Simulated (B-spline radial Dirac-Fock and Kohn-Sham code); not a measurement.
# Form factor and incoherent scattering function of Cf³⁷⁺

System: Cf³⁷⁺, [Kr] 4d10 4f14 5s1.

Calculated with a radial atomic solver, using Dirac-Fock orbitals of the configuration average with a finite nucleus. f₀ is the Fourier transform of the spherical electron density, S the Waller-Hartree incoherent function, and s = sin θ/λ. The electron scattering factor follows from the Mott-Bethe formula f_e = 0.023934 Å⁻¹·(Z − f₀)/s².

```
s (Å⁻¹)      f₀       S  f_e (Å)
      0  61.000   0.000        –
    0.1  60.695   0.238   89.286
   0.12  60.561   0.342   62.226
   0.15  60.316   0.530   40.085
   0.18  60.020   0.757   28.056
   0.22  59.544   1.117   19.016
   0.27  58.828   1.652   12.861
   0.33  57.800   2.402    8.835
    0.4  56.388   3.403    6.225
   0.48  54.530   4.674    4.516
   0.59  51.635   6.568    3.188
   0.72  47.867   8.916    2.315
   0.88  43.006  11.835    1.700
   1.07  37.340  15.204    1.268
   1.31  30.930  19.165    0.935
    1.6  24.797  23.417    0.684
   1.95  19.749  27.886    0.493
   2.38  16.114  32.705    0.346
    2.9  13.592  37.663    0.240
   3.54  11.286  42.326    0.166
   4.32   8.822  46.257    0.114
   5.27   6.653  49.556    0.079
   6.43   5.254  52.379    0.054
```

f₀ starts at the number of electrons, 61, and has fallen to half at s ≈ 1.33 Å⁻¹. The sum of ⟨r²⟩ over the electrons is 4.158 bohr². For an ion f_e diverges as s goes to zero, because of the net charge.
